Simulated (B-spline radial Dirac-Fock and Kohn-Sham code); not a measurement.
Scattering functions of Pu⁶⁺

System: plutonium as Pu⁶⁺, [Xe] 4f14 5d10 5f3 6s2 6p5.

Calculated with a radial B-spline solver, using Dirac-Fock orbitals of the configuration average with a finite nucleus. f₀ is the Fourier transform of the spherical electron density, S the Waller-Hartree incoherent function, and s = sin θ/λ. The electron scattering factor follows from the Mott-Bethe formula f_e = 0.023934 Å⁻¹·(Z − f₀)/s².

```csv
s (Å⁻¹),f₀,S,f_e (Å),tabulated f₀
0,88.000,0.000,–,87.992
0.05,87.280,0.716,64.333,87.263
0.1,85.227,2.630,20.997,85.182
0.15,82.127,5.214,12.630,82.040
0.2,78.359,7.989,9.359,78.228
0.25,74.300,10.703,7.544,74.136
0.3,70.251,13.285,6.316,70.077
0.35,66.402,15.720,5.392,66.248
0.4,62.844,17.995,4.661,62.731
0.45,59.593,20.112,4.067,59.531
0.5,56.627,22.095,3.578,56.611
0.6,51.392,25.801,2.833,51.429
0.7,46.878,29.289,2.302,46.920
0.8,42.937,32.572,1.910,42.970
0.9,39.486,35.629,1.611,39.511
1,36.451,38.447,1.377,36.466
1.1,33.759,41.009,1.192,33.755
1.2,31.337,43.307,1.042,31.309
1.4,27.111,47.201,0.817,27.050
1.6,23.555,50.457,0.659,23.520
1.8,20.632,53.356,0.542,20.662
2,18.323,56.023,0.453,18.411
2.5,14.684,61.898,0.304,14.721
3,12.592,66.614,0.216,12.490
3.5,10.846,70.156,0.162,10.761
4,9.196,72.800,0.127,9.246
5,6.654,76.538,0.084,6.794
6,5.299,79.132,0.059,5.170
```

Tabulated f₀: the analytical fit of Waasmaier and Kirfel, Acta Cryst. A51, 416 (1995). These are calculations too.

f₀ starts at the number of electrons, 88, and has fallen to half at s ≈ 0.77 Å⁻¹. The sum of ⟨r²⟩ over the electrons is 39.57 bohr². For an ion f_e diverges as s goes to zero, because of the net charge.
